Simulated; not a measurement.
Consider the ligand exchange at a B–S bond: `NB[S][GeH3]` + `NC=O` → `NBNC=O` + `[SH][GeH3]`.

Gas-phase electronic energies from the program, PBE0-D4/def2-TZVP geometries. CCSD(T)/CBS adds triple-zeta CCSD(T) − MP2 to the extrapolated MP2 energy (def2 sets, frozen cores). This one scheme is used for every species. Functionals use def2-TZVPP. B3LYP here is the variant with VWN-RPA as its local correlation; programs differ in this. HSE06 is defined as in plane-wave codes. For Ge outer-core shells are correlated without core-valence functions, which leaves a few kJ/mol of doubt a bond. Scalar relativity is left out up to krypton. One conformer a species, not always the lowest.

| level | ΔE (kcal/mol) |
| --- | --- |
| revPBE-D4 | -0.7 |
| B3LYP-D4 | -2.9 |
| HSE06 | -1.8 |
| HF/CBS(def2) | -5.9 |

(1) What does CCSD(T)/CBS give? (An estimate is asked.)

Largest T1 diagnostic among the species: 0.016.

## Answers

(1) Computed: -2.6 kcal/mol. The listed levels differ from it by 1.9, -0.3, 0.8, -3.3 kcal/mol.

In def2-TZVPP, CCSD(T) changes the Hartree–Fock value by +2.5 kcal/mol (the triples alone add +0.7 kcal/mol) and MP2 changes it by +3.9 kcal/mol. At CCSD(T), def2-SVP lies −1.7 kcal/mol from the extrapolated value and def2-TZVPP −0.4 kcal/mol.

CCSD(T)/CBS has its own doubt, a few kJ/mol and more with outer-core shells, so smaller differences from it don't rank the levels.

Wall-clock times of runs on species here (6 to 10 atoms): revPBE-D4/def2-TZVPP single point (4 runs), 0.3 to 4.4 s each; PBE0-D4/def2-TZVP vibrational analysis (4 runs), 7 s to 4.6 min each. They ran on 2 to 4 threads of various AMD EPYC, Arm Neoverse and Intel Xeon processors (where recorded). Some hosts were shared, and the program was a development build.
